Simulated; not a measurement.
# Energy profile

The step: CH₃Cl₃Sn ([CH3][Sn]([Cl])([Cl])[Cl]) + BF₃ ([F][B]([F])[F]) → CH₃BCl₃F₃Sn ([CH3][B]1([F])[F][Sn]([Cl])([Cl])([Cl])[F]1); bonds formed: B1–C6, F2–Sn5, F3–Sn5; bonds broken: Sn5–C6; bonds weakened to dative contacts: B1–F2, B1–F3 (atoms numbered as in the saddle structure below).

```csv
atom,x (Å),y (Å),z (Å)
B1,0.0949,-1.3662,-0.0206
F2,1.2454,-1.0957,0.7476
F3,0.4245,-1.1134,-1.3698
F4,-0.4637,-2.5542,0.2045
Sn5,0.8006,1.0366,-0.3270
C6,-1.1261,-0.1375,0.4410
Cl7,-0.3869,2.1991,-1.9159
Cl8,0.9906,2.2504,1.6173
Cl9,2.9252,0.8544,-1.1466
H10,-1.9045,-0.4989,-0.2337
H11,-1.2461,-0.5070,1.4622
H12,-1.3539,0.9325,0.5410
```

Electronic energies by CCSD(T) at an estimated basis limit (MP2 extrapolated from triple and quadruple zeta, plus CCSD(T) − MP2 in triple zeta), on PBE0-D4/def2-TZVP structures; CH₃BCl₃F₃Sn, closed shell; no counterpoise correction. Computed with an electronic-structure code (basis: def2-TZVPP and def2-QZVPP); correlated methods freeze the cores. Filled d shells of the heavier atoms are correlated. Core potentials replace the inner electrons of the atoms past krypton. The def2 sets are not built for correlating such inner shells, so the correlated values are less sure here. Extrapolation: Hartree–Fock as exp(−7.88 √X), correlation as X^−2.97.

Q: Give the profile in kJ/mol, counted from the separated reactants. (To be estimated.)

A: Computed:
| point | kJ/mol |
| --- | --- |
| separated: BF₃ (linked as [F][B]([F])[F]; B1, F2, F3, F4; singlet) + CH₃Cl₃Sn (linked as [CH3][Sn]([Cl])([Cl])[Cl]; Sn5, C6, Cl7, Cl8, Cl9, H10, H11, H12; singlet) | 0.0 |
| start structure | -16.6 |
| saddle | 159.2 |
| end structure | 80.0 |
| separated: CH₃BF₂ (linked as [CH3][B]([F])[F]; B1, F3, F4, C6, H10, H11, H12; singlet) + SnCl₃F (linked as [F][Sn]([Cl])([Cl])[Cl]; F2, Sn5, Cl7, Cl8, Cl9; singlet) | 91.3 |

T1 diagnostic: at most 0.013.

Ligand swaps between two centres remove the fluorinated layer in thermal atomic layer etching, and scramble precursors in the gas phase.

For scale, one of the runs: CCSD(T)/def2-TZVPP, 373 basis functions, launched by `dft run in.yaml --threads 4 --pin off --events-out ev --progress --plain --max-ram 66560MiB --backend cuda --devices 0, --max-vram 37GiB`. The run took 37 s on 4 CPU threads of an AMD EPYC 7R13 and a share of one NVIDIA H100 (shared host), with 0.91 GiB of host memory at its peak.
